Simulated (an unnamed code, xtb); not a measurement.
One start relaxed at several levels (xtb for GFN2-xTB, else the unnamed code in def2-TZVP; correlated levels with the program's default frozen cores; the unnamed code runs unrestricted): CH2F, start shape: T-shaped, trans F/H.

```xyz
4

C     -0.0060    -0.2409     0.1367
F      0.4077     0.6360     1.0597
H     -0.3388    -0.9464    -0.6059
H     -0.0628     0.5514    -0.5905
```
Charge 0, spin multiplicity 2.

The start has about Cs symmetry, which a relaxation tends to keep; saddle points are then followed down their imaginary modes, and whether a run stops on one can hang on numerical noise. Bonds are judged by distance (1.2 times the sum of covalent radii, 1.32 for bridging hydrogen, 1.5 where pieces are held stiffly; atoms across a flat four-ring of two O, N, S or halogen bridges, and doubly bridged s-block atoms, are not joined).

The multiplicity alone is fixed; the levels may sit in different spatial states.

```json
[
 {"level": "GFN2-xTB", "first stationary point": "minimum", "lowering from it (kcal/mol)": "0.0", "final structure": "same bonds, slightly pyramidal", "point group": "Cs", "C–F bonds (Å)": "1.332", "C–H bonds (Å)": "1.071", "lowest mode (cm⁻¹)": "330", "rough cost (core-s, shared machine)": "-"},
 {"level": "HF", "first stationary point": "minimum", "lowering from it (kcal/mol)": "0.0", "final structure": "same bonds, pyramidal, angles summing to 351°", "point group": "Cs", "C–F bonds (Å)": "1.323", "C–H bonds (Å)": "1.073", "lowest mode (cm⁻¹)": "795", "rough cost (core-s, shared machine)": "7"},
 {"level": "r2SCAN", "first stationary point": "planar first-order saddle, 354i cm⁻¹", "lowering from it (kcal/mol)": "0.2", "final structure": "same bonds, slightly pyramidal", "point group": "Cs", "C–F bonds (Å)": "1.340", "C–H bonds (Å)": "1.082", "lowest mode (cm⁻¹)": "482", "rough cost (core-s, shared machine)": "40"},
 {"level": "MP2", "first stationary point": "minimum", "lowering from it (kcal/mol)": "0.0", "final structure": "same bonds, pyramidal, angles summing to 352°", "point group": "Cs", "C–F bonds (Å)": "1.339", "C–H bonds (Å)": "1.079", "lowest mode (cm⁻¹)": "659", "rough cost (core-s, shared machine)": "20"},
 {"level": "CCSD(T)", "first stationary point": "minimum", "lowering from it (kcal/mol)": "0.0", "final structure": "same bonds, pyramidal, angles summing to 353°", "point group": "Cs", "C–F bonds (Å)": "1.341", "C–H bonds (Å)": "1.082", "lowest mode (cm⁻¹)": "615", "rough cost (core-s, shared machine)": "500"}
]
```

GFN2-xTB: This xTB method has no spin polarisation; the multiplicity only sets the occupations.
HF, r2SCAN: At the end point <S²> = 0.76.
GFN2-xTB, HF, MP2, CCSD(T): The run left the plane of its flat start without a push: numerical noise or an electronic solution of lower symmetry broke it.
MP2, CCSD(T): At the end point <S²> of the reference = 0.76.
